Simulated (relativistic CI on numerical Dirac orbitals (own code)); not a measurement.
Radial Dirac CI calculation of Sn IV.

Command:

```sh
python run_levels.py task.json out
```

Input:

```
atom Sn  Z=50  charge=3  electrons=47
nucleus A=120  rms_radius_fm=4.6519
hamiltonian dirac-coulomb  breit=on  qed=on  c_scale=1
orbitals kli  potential=per-configuration
slater_scale 1
correlation none
mixing on
grid step=0.0125 r_max=50.3
scf mixing=0.4 start=green max_iterations=20 tolerance=2e-08 node_fill=0.05
configurations
  [Kr] 4d10 5s
end
```

Output:

```
SCF 1: [Kr] 4d10 5s
 iter      energy (Ha)   residual   last orbital (Ha)
    1     -6152.440394   2.48e+00     -2.36560
    2     -6172.020372   8.17e-01     -1.74576
    3     -6174.217546   1.34e-01     -1.49382
    4     -6174.298077   9.83e-02     -1.49192
    5     -6174.321320   3.16e-02     -1.46361
    6     -6174.321624   2.24e-03     -1.44654
    7     -6174.322016   1.28e-03     -1.44746
    8     -6174.321913   1.29e-04     -1.44711
    9     -6174.321903   4.94e-06     -1.44704
   10     -6174.321902   2.45e-06     -1.44704
   11     -6174.321902   3.29e-08     -1.44704
   12     -6174.321902   1.42e-08     -1.44704
orbital energies (Ha): 3d3/2 -18.8620  3d5/2 -18.5430  4s -6.1321  4p1/2 -4.7017  4p3/2 -4.4283  4d3/2 -2.1847  4d5/2 -2.1464  5s -1.4470
configuration averages (Ha): Dirac-Coulomb, Breit, QED
  5s                           -6174.321902    4.418866    2.948350
levels: no., configuration, term, J, E (cm-1), weight
   1 5s                     2S   1/2              0.0  1.00
lowest total energy -6166.954686 Ha
end: converged
```

Against the reference input this run has: iteration limit 20. The reference run ends at -6166.954686 Ha with Breit and QED terms. The change (iteration limit 20) leaves the energy and the levels as they were.
